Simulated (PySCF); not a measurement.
# Po³⁸⁺: ionisation energy

Po³⁸⁺ [Kr] 4d10 (1S) → Po³⁹⁺ [Kr] 4d9 (2D), as a difference of total energies. Calculation: PySCF 2.14, in an uncontracted even-tempered set (19 s from 3.9 bohr⁻², ratio 2.5; 14 p from 5.1 bohr⁻², ratio 2.5; 9 d from 5.1 bohr⁻², ratio 2.5; 4 f from 26 bohr⁻², ratio 2.7; 3 g from 40 bohr⁻², ratio 2.7); the spin-free X2C one-electron Hamiltonian (Gaussian nucleus). Correlated levels: outer shells: [Ar] 3d10 frozen; virtual orbitals above 40 to 60 times the deepest correlated orbital energy dropped. The calculations carry no spin-orbit coupling.

```
                method  ionisation energy (eV)
                   UHF                  1878.7
                   LDA                  1878.8
                   PBE                  1878.7
                  PBE0                  1879.3
                r2SCAN                  1879.8
    MP2 (outer shells)                  1879.2
SCS-MP2 (outer shells)                  1879.1
```

A first-order spin-orbit estimate (lowest level to lowest level, LS coupling) adds -13.079 eV.

Breit and QED terms and the two-electron picture change are absent.

For comparison: 1865 ± 4 eV (theoretical estimate listed by NIST; NIST Atomic Spectra Database, ionization energies).
